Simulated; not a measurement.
Reaction (formal exchange of groups at the Si–N bond): `N[SiH2]O[SiH2]N` + CH₄ → `C[SiH2]O[SiH2]N` + NH₃

Isolated molecules relaxed with PBE0-D4/def2-TZVP; ΔE leaves out vibrations. CCSD(T)/CBS adds triple-zeta CCSD(T) − MP2 to the extrapolated MP2 energy (def2 sets, frozen cores). This one scheme is used for every species. Functionals use def2-TZVPP. One conformer a species, not always the lowest.

```csv
level,ΔE (kJ/mol)
ωB97X-V,63.6
ωB97M-V,64.1
B2PLYP,67.8
PBE0,61.4
MP2/def2-TZVPP,65.7
MP2/def2-QZVPP,65.9
MP2/CBS(def2),65.6
CCSD/CBS(def2),64.6
```

Question: What does CCSD(T)/CBS give? (An estimate is asked.)

Answer: the program gave: +63.5 kJ/mol. The listed levels differ from it by 0.1, 0.6, 4.3, -2.1, 2.2, 2.4, 2.1, 1.1 kJ/mol.

Largest T1 diagnostic among the species: 0.011.

In def2-TZVPP, CCSD(T) changes the Hartree–Fock value by −10.2 kJ/mol (the triples alone add −1.1 kJ/mol) and MP2 changes it by −8.0 kJ/mol.

CCSD(T)/CBS has its own doubt, a few kJ/mol and more with outer-core shells, so smaller differences from it don't rank the levels.

Wall times of runs on species here: PBE0-D4/def2-TZVP relaxation (4 runs), 0.85 s to 2.2 min each. They ran on 2 to 4 threads of AMD EPYC 7R13 or Arm Neoverse V2 (where recorded), plus one NVIDIA H100 GPU for one of the runs. Some shared hosts and GPUs; development build.
